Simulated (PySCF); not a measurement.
Job file and geometry (Å, from GFN2-xTB) of an NMR shielding run on `[SiH2](C#C)[C@@H](Br)[Si@@H](C)F`, C4H8BrFSi2, GIAO PBE0/pcSseg-1 NMR shielding, non-relativistic, gas phase (PySCF 2.14.0, density-fitted response routines); density fitting, a coarse starting grid and PySCF grid level 2 are the driver's defaults:

```
$ OMP_NUM_THREADS=1 python probes_run.py task.json out

{"job": {"kind": "nmr", "xc": "PBE0", "basis": "pcSseg-1"}, "charge": 0, "multiplicity": 1}
C      4.038529    -0.477316     0.472693
C      2.976022    -0.024194     0.138981
Si     1.309921     0.621630    -0.328048
C      0.096014    -0.843581    -0.088379
Br     0.139516    -1.362114     1.822215
Si    -1.728323    -0.566369    -0.543270
C     -2.458013     0.909726     0.378266
F     -1.702505    -0.221231    -2.127971
H      4.971884    -0.868098     0.761007
H      1.282422     1.013841    -1.737777
H      0.923518     1.696955     0.590133
H      0.477336    -1.721295    -0.609909
H     -2.493813    -1.799981    -0.440037
H     -1.894258     1.818453     0.181372
H     -2.462284     0.746745     1.451527
H     -3.483562     1.085775     0.067786
```

Q: Write the output of this run.

A: 
```
coarse grid: 65952 points
cycle   1  E = -3408.9909465390  dE = -6.351e-01  |g| = 9.542e-01  |ddm| = 3.811e+00
cycle   2  E = -3408.9404630937  dE =  5.048e-02  |g| = 9.708e-01  |ddm| = 1.376e+00
cycle   3  E = -3409.0807037358  dE = -1.402e-01  |g| = 2.385e-01  |ddm| = 8.992e-01
cycle   4  E = -3409.0881268619  dE = -7.423e-03  |g| = 7.373e-02  |ddm| = 1.876e-01
cycle   5  E = -3409.0890759207  dE = -9.491e-04  |g| = 3.573e-02  |ddm| = 7.140e-02
cycle   6  E = -3409.0893807134  dE = -3.048e-04  |g| = 6.696e-03  |ddm| = 2.537e-02
cycle   7  E = -3409.0893912369  dE = -1.052e-05  |g| = 1.461e-03  |ddm| = 6.521e-03
cycle   8  E = -3409.0893917029  dE = -4.660e-07  |g| = 6.701e-04  |ddm| = 1.982e-03
final grid: 136344 points
cycle   9  E = -3409.0894127174  dE =  1.470e-07  |g| = 1.083e-03  |ddm| = 2.381e-03
cycle  10  E = -3409.0894121328  dE =  5.846e-07  |g| = 1.827e-03  |ddm| = 2.674e-03
cycle  11  E = -3409.0894130275  dE = -8.946e-07  |g| = 1.879e-04  |ddm| = 1.687e-03
cycle  12  E = -3409.0894130358  dE = -8.369e-09  |g| = 3.829e-05  |ddm| = 1.419e-04
cycle  13  E = -3409.0894130362  dE = -3.765e-10  |g| = 4.016e-06  |ddm| = 3.267e-05
converged SCF energy = -3409.0894130362

GIAO shielding tensors (ppm)
atom      isotropic    diamagn.    paramagn.     s11        s22        s33       span
  0 C       81.561     260.048    -178.487     -5.536     -2.344    252.564    258.100
  1 C      102.090     259.029    -156.939      4.894     13.300    288.076    283.182
  2 Si     411.484     879.871    -468.387    388.144    400.584    445.724     57.580
  3 C      159.527     259.119     -99.592    137.980    149.913    190.689     52.708
  4 Br    2424.998    3124.611    -699.613   1986.806   2270.089   3018.099   1031.294
  5 Si     336.947     877.962    -541.016    288.628    356.854    365.358     76.729
  6 C      190.540     254.884     -64.344    184.095    191.143    196.383     12.288
  7 F      358.769     469.258    -110.489    335.555    360.782    379.970     44.415
  8 H       29.739      32.818      -3.079     24.183     24.703     40.333     16.150
  9 H       26.871      28.531      -1.660     22.056     25.918     32.638     10.582
 10 H       27.226      29.365      -2.139     23.246     26.894     31.538      8.292
 11 H       28.914      32.179      -3.265     23.459     26.707     36.577     13.117
 12 H       26.458      28.335      -1.877     22.673     24.845     31.855      9.182
 13 H       31.444      32.157      -0.713     26.390     30.518     37.423     11.033
 14 H       31.201      30.732       0.470     25.327     31.288     36.989     11.662
 15 H       31.345      27.167       4.177     26.785     27.569     39.680     12.895
```

Relativistic effects, spin–orbit coupling among them, are left out; they matter for Br and for the light atoms bonded to it.

Size and cost of the density-fitted run: 214 basis functions, 99 s wall time on 1 thread of an Arm Neoverse N1, shared host; peak memory 0.97 GiB.
